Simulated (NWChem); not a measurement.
System: C₂H₅Ag; SMILES of its parts C=C.[AgH]

Here is an NWChem input.

```
start job
memory heap 200 mb stack 900 mb global 1100 mb
geometry units angstroms noautoz
  Ag     0.000000     0.000000     0.561636
  H      0.000000     0.000000     2.201299
  C      0.000000    -0.676149    -1.714776
  C      0.000000     0.676149    -1.714776
  H      0.931831    -1.247630    -1.769591
  H     -0.931831    -1.247630    -1.769591
  H     -0.931831     1.247630    -1.769591
  H      0.931831     1.247630    -1.769591
end
basis spherical
  * library def2-svp
end
ecp
  Ag library def2-ecp
end
dft
  xc becke97-d
  disp vdw 2
  iterations 150
  mulliken
end
task dft energy
```

The geometry was optimised at PBE0/def2-SVP. def2 effective core potentials on Ag; no spin-orbit coupling.

**Question.** What results follow from this input? (B97-D/def2-SVP with def2 effective core potentials on Ag.) Quantities: energy (Ha); highest occupied level (eV); orbital gap (eV); dipole (D).

**Answer.** 
- energy (Ha): -226.35
- highest occupied level (eV): -5.28
- orbital gap (eV): 2.90
- dipole (D): 4.69
